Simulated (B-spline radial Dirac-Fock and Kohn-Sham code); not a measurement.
## Two-hole binding energies of U³⁺

System: the U³⁺ ion, configuration [Rn] 5f3.

Input file task.json (cfg lists n, l and occupation; rrms is the nuclear radius in fm):

```json
{"items": [{
  "Z": 92,
  "q": 3,
  "cfg": [[1, 0, 2], [2, 0, 2], [2, 1, 6], [3, 0, 2], [3, 1, 6], [3, 2, 10], [4, 0, 2], [4, 1, 6], [4, 2, 10], [4, 3, 14], [5, 0, 2], [5, 1, 6], [5, 2, 10], [5, 3, 3], [6, 0, 2], [6, 1, 6]],
  "A": 238,
  "rrms": 5.8571,
  "do": ["binding", "quiet", "double"]
}]}
```

Launch: `python xray_run.py task.json out`

The computed values come from a radial atomic solver: multi-electron Dirac-Fock with separately optimised hole states, Breit and Lamb-shift corrections added in first order. U is the two-hole binding energy less the two single-hole energies, the effective repulsion of the holes after relaxation. Each two-hole energy is an average over J within one jj subconfiguration.

```tsv
holes	E(a) (eV)	E(b) (eV)	E(ab) (eV)	U (eV)
1s⁻¹ 2p1/2⁻¹	115622.4	20978.9	137225.6	624.2
1s⁻¹ 3d5/2⁻¹	115622.4	3584.3	119340.6	133.9
2s⁻¹ 2p3/2⁻¹	21794.5	17197.1	39265.5	273.8
2p1/2⁻¹ 3s⁻¹	20978.9	5587.6	26699.7	133.2
2s⁻¹ 3d5/2⁻¹	21794.5	3584.3	25510.0	131.2
3p1/2⁻²	5219.3	5219.3	10544.8	106.2
3p1/2⁻¹ 3p3/2⁻¹	5219.3	4340.3	?	?
3d5/2⁻²	3584.3	3584.3	7268.6	100.0
4d5/2⁻²	773.0	773.0	1584.3	38.3
4f5/2⁻²	421.3	421.3	882.2	39.6
5p1/2⁻²	291.0	291.0	605.8	23.9
5p1/2⁻¹ 5p3/2⁻¹	291.0	237.0	549.2	21.2
5d3/2⁻¹ 5d5/2⁻¹	136.3	128.2	283.8	19.4
5d5/2⁻²	128.2	128.2	275.4	19.0
```

**Question.** Give the missing two-hole energy and U.

**Answer.** E(ab) = 9649.0 eV and U = 89.4 eV.
